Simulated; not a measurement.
Species: nanodot Si35H35(isopropyl), monohydride site nearest the centre (charge 0, multiplicity 1).

Computed with PBE-D3(BJ)/def2-SVP run with an electronic-structure code. No frequencies were computed at this level.

Input:
```yaml
crystal:
  periodic: [false, false, false]
  atoms:
    - { symbol: Si, position_ang: [0.500519, 0.445301, -0.153905] }
    - { symbol: Si, position_ang: [-0.880853, -0.907353, 1.265591] }
    - { symbol: Si, position_ang: [-0.875331, 1.843971, -1.520911] }
    - { symbol: Si, position_ang: [1.848313, -0.938828, -1.564644] }
    - { symbol: Si, position_ang: [1.932089, 1.807791, 1.200057] }
    - { symbol: Si, position_ang: [-2.225498, -2.253279, -0.17952] }
    - { symbol: Si, position_ang: [-2.228597, 0.400804, -2.819614] }
    - { symbol: Si, position_ang: [-2.150185, 0.604154, 2.600657] }
    - { symbol: Si, position_ang: [-2.166735, 3.188541, -0.066732] }
    - { symbol: Si, position_ang: [0.377495, -2.229165, -2.888739] }
    - { symbol: Si, position_ang: [0.582557, -2.270142, 2.540551] }
    - { symbol: Si, position_ang: [0.580836, 3.170577, -2.834545] }
    - { symbol: Si, position_ang: [0.531103, 3.171531, 2.532128] }
    - { symbol: Si, position_ang: [3.162146, -2.301508, -0.148153] }
    - { symbol: Si, position_ang: [3.188157, 0.504181, -2.879108] }
    - { symbol: Si, position_ang: [3.251415, 0.326755, 2.493649] }
    - { symbol: Si, position_ang: [3.256612, 3.129115, -0.245395] }
    - { symbol: Si, position_ang: [-3.660585, -0.849641, -1.432891] }
    - { symbol: Si, position_ang: [-3.593264, 1.831557, 1.209296] }
    - { symbol: Si, position_ang: [-0.871963, -3.661052, -1.519214] }
    - { symbol: Si, position_ang: [-0.871749, -0.825298, -4.29069] }
    - { symbol: Si, position_ang: [-0.708825, 1.826779, 3.992903] }
    - { symbol: Si, position_ang: [-0.761261, 4.593033, 1.181977] }
    - { symbol: Si, position_ang: [1.779439, -3.711215, 1.121722] }
    - { symbol: Si, position_ang: [1.881442, -0.909325, 3.942778] }
    - { symbol: Si, position_ang: [1.820007, 1.798576, -4.2764] }
    - { symbol: Si, position_ang: [1.874668, 4.578149, -1.470436] }
    - { symbol: Si, position_ang: [4.629744, -0.959253, 1.094486] }
    - { symbol: Si, position_ang: [4.650545, 1.734037, -1.515796] }
    - { symbol: Si, position_ang: [-5.00948, 0.518477, -0.106737] }
    - { symbol: Si, position_ang: [0.443783, -5.081045, -0.216225] }
    - { symbol: Si, position_ang: [0.462358, 0.511355, -5.663484] }
    - { symbol: Si, position_ang: [0.584759, 0.43142, 5.343666] }
    - { symbol: Si, position_ang: [0.571407, 5.977886, -0.13478] }
    - { symbol: Si, position_ang: [6.025054, 0.373037, -0.212781] }
    - { symbol: H, position_ang: [-3.080546, 1.284946, -3.645936] }
    - { symbol: H, position_ang: [-3.003412, -0.175866, 3.52238] }
    - { symbol: H, position_ang: [-3.012042, 4.041306, -0.930236] }
    - { symbol: H, position_ang: [1.240336, -3.066221, -3.750231] }
    - { symbol: H, position_ang: [-0.28134, -3.109581, 3.401694] }
    - { symbol: H, position_ang: [-0.284189, 4.0379, -3.663562] }
    - { symbol: H, position_ang: [1.424506, 4.020544, 3.348718] }
    - { symbol: H, position_ang: [3.973052, -3.159602, -1.039168] }
    - { symbol: H, position_ang: [4.017775, -0.368585, -3.737927] }
    - { symbol: H, position_ang: [4.128418, 1.174502, 3.329998] }
    - { symbol: H, position_ang: [4.113645, 3.954618, 0.633579] }
    - { symbol: H, position_ang: [-4.508913, -1.680966, -2.317715] }
    - { symbol: H, position_ang: [-4.431104, 2.70504, 2.060642] }
    - { symbol: H, position_ang: [-1.744879, -4.467697, -2.40361] }
    - { symbol: H, position_ang: [-1.738658, -1.66332, -5.146898] }
    - { symbol: H, position_ang: [-1.535009, 2.705598, 4.849432] }
    - { symbol: H, position_ang: [-1.617678, 5.408989, 2.070703] }
    - { symbol: H, position_ang: [2.645873, -4.56517, 1.96463] }
    - { symbol: H, position_ang: [2.745236, -1.78668, 4.76301] }
    - { symbol: H, position_ang: [2.697153, 2.669767, -5.088548] }
    - { symbol: H, position_ang: [2.737934, 5.406608, -2.340477] }
    - { symbol: H, position_ang: [5.444534, -1.850588, 1.949178] }
    - { symbol: H, position_ang: [5.491313, 2.589872, -2.380948] }
    - { symbol: H, position_ang: [-5.910795, 1.337689, -0.933584] }
    - { symbol: H, position_ang: [-5.951671, -0.274589, 0.704066] }
    - { symbol: H, position_ang: [1.246908, -5.999518, -1.040085] }
    - { symbol: H, position_ang: [-0.380602, -6.001082, 0.5864] }
    - { symbol: H, position_ang: [1.2671, -0.289652, -6.600757] }
    - { symbol: H, position_ang: [-0.341136, 1.362196, -6.556695] }
    - { symbol: H, position_ang: [1.409634, 1.190278, 6.297459] }
    - { symbol: H, position_ang: [-0.2666, -0.391024, 6.219453] }
    - { symbol: H, position_ang: [1.394316, 6.874146, 0.693813] }
    - { symbol: H, position_ang: [-0.234663, 6.91128, -0.938164] }
    - { symbol: H, position_ang: [6.937414, 1.16661, 0.627193] }
    - { symbol: H, position_ang: [6.942208, -0.432045, -1.035718] }
    - { symbol: C, position_ang: [-3.219041, -3.478428, 0.934721] }
    - { symbol: C, position_ang: [-3.713538, -2.837382, 2.221125] }
    - { symbol: C, position_ang: [-4.391055, -4.083781, 0.174843] }
    - { symbol: H, position_ang: [-2.54448, -4.295855, 1.217021] }
    - { symbol: H, position_ang: [-4.309518, -3.542154, 2.802343] }
    - { symbol: H, position_ang: [-4.334558, -1.968001, 2.0097] }
    - { symbol: H, position_ang: [-2.877686, -2.517725, 2.839541] }
    - { symbol: H, position_ang: [-5.118321, -3.312515, -0.076017] }
    - { symbol: H, position_ang: [-4.057209, -4.55309, -0.748864] }
    - { symbol: H, position_ang: [-4.898836, -4.840599, 0.773941] }
basis:
  gaussian: { orbitals: def2-svp }
hamiltonian:
  xc: pbe
  dispersion: d3bj
relax:
  max_steps: 150
  f_tol: 0.02
scf:
  lower_state_search: "off"
```

Output:

```
[...]
relax step   2: F+E_penalty+E_count = -279299.27532233 eV  Δ(F+E_penalty+E_count) = -8.300e-1 eV  max|allowed force component| = 4.647e-1 eV/Å  Δτ_max = 0.1944 Å  (27 SCF iters, accepted)
these checks for a lower state are left out or cut short: stability, starts, cluster_reference, orbital_swaps, neighbouring_geometries, increment
9770 factors; their error is unknown
mean field -279292.71855711 eV, -10263.8180955697 hartree, gradient 2.7e-6 eV, S^2 0.000000; 0 other end points of the search recorded, 0 dependent functions left out
reference -279292.71866442 eV, -10263.8180995132 hartree; 275, 275 occupied and 607, 607 virtual orbitals, 9770 factors
relax step   3: F+E_penalty+E_count = -279299.55678519 eV  Δ(F+E_penalty+E_count) = -2.815e-1 eV  max|allowed force component| = 1.907e-1 eV/Å  Δτ_max = 0.1085 Å  (21 SCF iters, accepted)
these checks for a lower state are left out or cut short: stability, starts, cluster_reference, orbital_swaps, neighbouring_geometries, increment
9770 factors; their error is unknown
mean field -279292.74139656 eV, -10263.8189349041 hartree, gradient 3.0e-6 eV, S^2 0.000000; 0 other end points of the search recorded, 0 dependent functions left out
reference -279292.74150385 eV, -10263.8189388469 hartree; 275, 275 occupied and 607, 607 virtual orbitals, 9770 factors
relax step   4: F+E_penalty+E_count = -279299.56518074 eV  Δ(F+E_penalty+E_count) = -8.396e-3 eV  max|allowed force component| = 3.363e-2 eV/Å  Δτ_max = 0.0532 Å  (22 SCF iters, accepted)
these checks for a lower state are left out or cut short: stability, starts, cluster_reference, orbital_swaps, neighbouring_geometries, increment
9770 factors; their error is unknown
mean field -279292.74410782 eV, -10263.8190345410 hartree, gradient 3.0e-6 eV, S^2 0.000000; 0 other end points of the search recorded, 0 dependent functions left out
reference -279292.74421509 eV, -10263.8190384831 hartree; 275, 275 occupied and 607, 607 virtual orbitals, 9770 factors
relax step   5: F+E_penalty+E_count = -279299.56627863 eV  Δ(F+E_penalty+E_count) = -1.098e-3 eV  max|allowed force component| = 9.944e-3 eV/Å  Δτ_max = 0.0356 Å  (23 SCF iters, accepted)
these checks for a lower state are left out or cut short: stability, starts, cluster_reference, orbital_swaps, neighbouring_geometries, increment
9770 factors; their error is unknown
mean field evaluation 64: about -279292.7466 eV, gradient 5.6e-4 eV
mean field -279292.74664718 eV, -10263.8191278608 hartree, gradient 2.9e-6 eV, S^2 0.000000; 0 other end points of the search recorded, 0 dependent functions left out
reference -279292.74675443 eV, -10263.8191318021 hartree; 275, 275 occupied and 607, 607 virtual orbitals, 9770 factors
relax step   6: F+E_penalty+E_count = -279299.56694780 eV  Δ(F+E_penalty+E_count) = -6.692e-4 eV  max|allowed force component| = 2.611e-2 eV/Å  Δτ_max = 0.0614 Å  (22 SCF iters, accepted)
these checks for a lower state are left out or cut short: stability, starts, cluster_reference, orbital_swaps, neighbouring_geometries, increment
9770 factors; their error is unknown
mean field -279292.74760666 eV, -10263.8191631210 hartree, gradient 2.9e-6 eV, S^2 0.000000; 0 other end points of the search recorded, 0 dependent functions left out
reference -279292.74771389 eV, -10263.8191670617 hartree; 275, 275 occupied and 607, 607 virtual orbitals, 9770 factors
relax step   7: F+E_penalty+E_count = -279299.56722103 eV  Δ(F+E_penalty+E_count) = -2.732e-4 eV  max|allowed force component| = 3.239e-2 eV/Å  Δτ_max = 0.0463 Å  (22 SCF iters, accepted)
these checks for a lower state are left out or cut short: stability, starts, cluster_reference, orbital_swaps, neighbouring_geometries, increment
9770 factors; their error is unknown
mean field -279292.74786291 eV, -10263.8191725382 hartree, gradient 2.6e-6 eV, S^2 0.000000; 0 other end points of the search recorded, 0 dependent functions left out
reference -279292.74797014 eV, -10263.8191764787 hartree; 275, 275 occupied and 607, 607 virtual orbitals, 9770 factors
relax step   8: F+E_penalty+E_count = -279299.56758424 eV  Δ(F+E_penalty+E_count) = -3.632e-4 eV  max|allowed force component| = 2.236e-2 eV/Å  Δτ_max = 0.0196 Å  (15 SCF iters, accepted)
these checks for a lower state are left out or cut short: stability, starts, cluster_reference, orbital_swaps, neighbouring_geometries, increment
9770 factors; their error is unknown
mean field -279292.74749192 eV, -10263.8191589045 hartree, gradient 2.9e-6 eV, S^2 0.000000; 0 other end points of the search recorded, 0 dependent functions left out
reference -279292.74759914 eV, -10263.8191628448 hartree; 275, 275 occupied and 607, 607 virtual orbitals, 9770 factors
relax step   9: F+E_penalty+E_count = -279299.56767209 eV  Δ(F+E_penalty+E_count) = -8.785e-5 eV  max|allowed force component| = 1.466e-2 eV/Å  Δτ_max = 0.0460 Å  (22 SCF iters, accepted)
these checks for a lower state are left out or cut short: stability, starts, cluster_reference, orbital_swaps, neighbouring_geometries, increment
9770 factors; their error is unknown
mean field -279292.74775478 eV, -10263.8191685643 hartree, gradient 2.8e-6 eV, S^2 0.000000; 0 other end points of the search recorded, 0 dependent functions left out
reference -279292.74786198 eV, -10263.8191725039 hartree; 275, 275 occupied and 607, 607 virtual orbitals, 9770 factors
relax step  10: F+E_penalty+E_count = -279299.56790075 eV  Δ(F+E_penalty+E_count) = -2.287e-4 eV  max|allowed force component| = 1.309e-2 eV/Å  Δτ_max = 0.0326 Å  (22 SCF iters, accepted)
Total energy: -279299.56800795 eV, -10264.0698082455 hartree
Atom 0 at     0.500842     0.446970    -0.134548 Å, force    -0.000048    -0.002106    -0.000803 eV/Å
Atom 1 at    -0.864661    -0.901905     1.232742 Å, force    -0.000229     0.002634     0.003141 eV/Å
Atom 2 at    -0.842869     1.835601    -1.468471 Å, force     0.000848     0.001906    -0.001126 eV/Å
Atom 3 at     1.833306    -0.899129    -1.524832 Å, force     0.001065    -0.000051    -0.002848 eV/Å
Atom 4 at     1.912918     1.784827     1.185061 Å, force    -0.002273    -0.003656     0.001101 eV/Å
Atom 5 at    -2.248003    -2.275910    -0.100178 Å, force     0.004691    -0.002885     0.000597 eV/Å
Atom 6 at    -2.244860     0.487046    -2.793400 Å, force     0.004299    -0.000534     0.001766 eV/Å
Atom 7 at    -2.130786     0.532548     2.617532 Å, force    -0.003135    -0.003088     0.001920 eV/Å
Atom 8 at    -2.148401     3.223178    -0.086435 Å, force    -0.002426    -0.002084     0.001941 eV/Å
Atom 9 at     0.454511    -2.221403    -2.894439 Å, force    -0.000537     0.001824     0.003619 eV/Å
Atom 10 at     0.520368    -2.263927     2.562312 Å, force    -0.005183    -0.001030     0.000976 eV/Å
Atom 11 at     0.517824     3.176984    -2.845079 Å, force     0.004058    -0.003542     0.000853 eV/Å
Atom 12 at     0.623986     3.190461     2.562201 Å, force     0.001624     0.001246    -0.000889 eV/Å
Atom 13 at     3.186193    -2.290428    -0.192205 Å, force    -0.001397     0.003652     0.002753 eV/Å
Atom 14 at     3.190243     0.444457    -2.901100 Å, force    -0.001197     0.003528     0.001443 eV/Å
Atom 15 at     3.271419     0.402408     2.520964 Å, force     0.000372    -0.000364     0.001182 eV/Å
Atom 16 at     3.271332     3.126849    -0.192498 Å, force    -0.001185    -0.000266    -0.002042 eV/Å
Atom 17 at    -3.604089    -0.859830    -1.412740 Å, force    -0.002109     0.001121    -0.000840 eV/Å
Atom 18 at    -3.522332     1.885420     1.282965 Å, force     0.002350     0.004565    -0.002097 eV/Å
Atom 19 at    -0.893505    -3.574933    -1.531022 Å, force    -0.001535     0.000487    -0.002259 eV/Å
Atom 20 at    -0.924566    -0.846837    -4.219026 Å, force     0.002322    -0.001799    -0.003680 eV/Å
Atom 21 at    -0.721197     1.861041     3.958103 Å, force     0.003327     0.003107    -0.000645 eV/Å
Atom 22 at    -0.743101     4.577460     1.235686 Å, force    -0.001104     0.002556    -0.001114 eV/Å
Atom 23 at     1.825511    -3.649416     1.171315 Å, force     0.005115    -0.002323     0.000122 eV/Å
Atom 24 at     1.915217    -0.929566     3.914493 Å, force     0.002716     0.001165    -0.003614 eV/Å
Atom 25 at     1.830601     1.817163    -4.250650 Å, force    -0.004033    -0.002948    -0.002487 eV/Å
Atom 26 at     1.917455     4.529029    -1.516974 Å, force    -0.002915     0.002892     0.002766 eV/Å
Atom 27 at     4.605824    -0.961949     1.139042 Å, force     0.001471    -0.003539    -0.002382 eV/Å
Atom 28 at     4.613235     1.765601    -1.568389 Å, force     0.002424    -0.004222     0.002280 eV/Å
Atom 29 at    -4.924953     0.570834    -0.082265 Å, force    -0.002317    -0.005388     0.000877 eV/Å
Atom 30 at     0.444987    -4.982864    -0.196054 Å, force    -0.007145    -0.002165    -0.000132 eV/Å
Atom 31 at     0.418028     0.504811    -5.604862 Å, force     0.002484     0.002083    -0.005094 eV/Å
Atom 32 at     0.612726     0.459375     5.302916 Å, force    -0.003138    -0.005192     0.002076 eV/Å
Atom 33 at     0.605987     5.926266    -0.146598 Å, force     0.002230     0.004720     0.000038 eV/Å
Atom 34 at     5.973774     0.376854    -0.236275 Å, force     0.004804     0.002284     0.001791 eV/Å
Atom 35 at    -3.123562     1.394066    -3.625958 Å, force    -0.001572    -0.003122    -0.000104 eV/Å
Atom 36 at    -2.988806    -0.282377     3.555577 Å, force     0.000238    -0.004645    -0.000501 eV/Å
Atom 37 at    -3.009464     4.098823    -0.968912 Å, force     0.002947     0.000543     0.000033 eV/Å
Atom 38 at     1.333220    -3.077188    -3.778791 Å, force    -0.001085     0.003178    -0.000987 eV/Å
Atom 39 at    -0.358890    -3.123875     3.444312 Å, force    -0.000582    -0.000902    -0.001259 eV/Å
Atom 40 at    -0.383480     4.053458    -3.685657 Å, force     0.001040    -0.000668     0.000664 eV/Å
Atom 41 at     1.562771     4.038671     3.390112 Å, force    -0.001514     0.001122    -0.000395 eV/Å
Atom 42 at     4.016425    -3.164977    -1.104868 Å, force    -0.000006     0.001561     0.000897 eV/Å
Atom 43 at     4.015425    -0.472715    -3.775680 Å, force    -0.000235     0.001577     0.000237 eV/Å
Atom 44 at     4.156894     1.283459     3.373403 Å, force     0.000801    -0.000225    -0.001441 eV/Å
Atom 45 at     4.150974     3.969158     0.704173 Å, force    -0.001146    -0.000173    -0.001206 eV/Å
Atom 46 at    -4.499644    -1.690026    -2.306374 Å, force    -0.000695    -0.000315     0.001848 eV/Å
Atom 47 at    -4.351950     2.778550     2.178160 Å, force    -0.000062    -0.000461     0.000104 eV/Å
Atom 48 at    -1.786227    -4.418034    -2.416123 Å, force     0.000147    -0.001404     0.001486 eV/Å
Atom 49 at    -1.827730    -1.722288    -5.058895 Å, force    -0.000585     0.001366    -0.000339 eV/Å
Atom 50 at    -1.582868     2.749082     4.828028 Å, force     0.000403    -0.000289    -0.001665 eV/Å
Atom 51 at    -1.595207     5.439422     2.140242 Å, force     0.000440     0.001087    -0.000873 eV/Å
Atom 52 at     2.709604    -4.522003     2.034239 Å, force    -0.000329     0.000009     0.000224 eV/Å
Atom 53 at     2.797731    -1.826960     4.753147 Å, force    -0.000646     0.000453    -0.000283 eV/Å
Atom 54 at     2.711268     2.698185    -5.108240 Å, force    -0.000751    -0.000860    -0.000358 eV/Å
Atom 55 at     2.801042     5.359236    -2.421053 Å, force    -0.000485     0.000152     0.000646 eV/Å
Atom 56 at     5.458877    -1.861677     2.005120 Å, force     0.000906     0.001351    -0.000041 eV/Å
Atom 57 at     5.468007     2.640364    -2.457743 Å, force    -0.000481    -0.000171     0.000888 eV/Å
Atom 58 at    -5.741430     1.477845    -0.971798 Å, force     0.001031     0.000323     0.001979 eV/Å
Atom 59 at    -5.884827    -0.224429     0.770137 Å, force    -0.001064     0.002962    -0.001045 eV/Å
Atom 60 at     1.296529    -5.880927    -1.060423 Å, force    -0.000028     0.002790     0.002112 eV/Å
Atom 61 at    -0.430893    -5.862335     0.665454 Å, force     0.001286    -0.000781    -0.000057 eV/Å
Atom 62 at     1.241755    -0.367385    -6.521151 Å, force    -0.001567     0.000490     0.000040 eV/Å
Atom 63 at    -0.446420     1.402878    -6.456275 Å, force     0.000036    -0.001565     0.000025 eV/Å
Atom 64 at     1.513654     1.289913     6.184561 Å, force    -0.000960    -0.000707    -0.001210 eV/Å
Atom 65 at    -0.269862    -0.384623     6.190819 Å, force     0.000591     0.001614     0.000025 eV/Å
Atom 66 at     1.495866     6.801848     0.701974 Å, force    -0.000917    -0.000090    -0.000387 eV/Å
Atom 67 at    -0.258725     6.818128    -1.004220 Å, force     0.000231    -0.000385     0.001477 eV/Å
Atom 68 at     6.887132     1.222045     0.618322 Å, force     0.000093    -0.000661    -0.001079 eV/Å
Atom 69 at     6.829150    -0.500991    -1.117504 Å, force    -0.000545     0.000143     0.000950 eV/Å
Atom 70 at    -3.283063    -3.522623     0.957130 Å, force    -0.001877    -0.001187     0.008190 eV/Å
Atom 71 at    -3.951097    -2.871839     2.172974 Å, force     0.007454     0.003486    -0.010832 eV/Å
Atom 72 at    -4.291284    -4.262961     0.066383 Å, force     0.013094     0.009562     0.003026 eV/Å
Atom 73 at    -2.523937    -4.254248     1.320417 Å, force    -0.013049     0.010195    -0.007620 eV/Å
Atom 74 at    -4.551272    -3.618660     2.736249 Å, force    -0.002808    -0.001707     0.002379 eV/Å
Atom 75 at    -4.640950    -2.053708     1.874331 Å, force     0.012568    -0.010617     0.008579 eV/Å
Atom 76 at    -3.207543    -2.443699     2.874128 Å, force    -0.010682    -0.000549    -0.009980 eV/Å
Atom 77 at    -5.064488    -3.568507    -0.325575 Å, force     0.003302    -0.009567    -0.000652 eV/Å
Atom 78 at    -3.808250    -4.749714    -0.805688 Å, force    -0.002319     0.005048     0.006212 eV/Å
Atom 79 at    -4.817420    -5.053355     0.643448 Å, force    -0.004914    -0.000545     0.001106 eV/Å
Dipole moment:    -0.180897    -0.192074     0.089322 e Å
Checks for a lower state left out: stability, starts, cluster_reference, orbital_swaps, neighbouring_geometries, increment
```

Cost: very roughly 30 core-minutes.
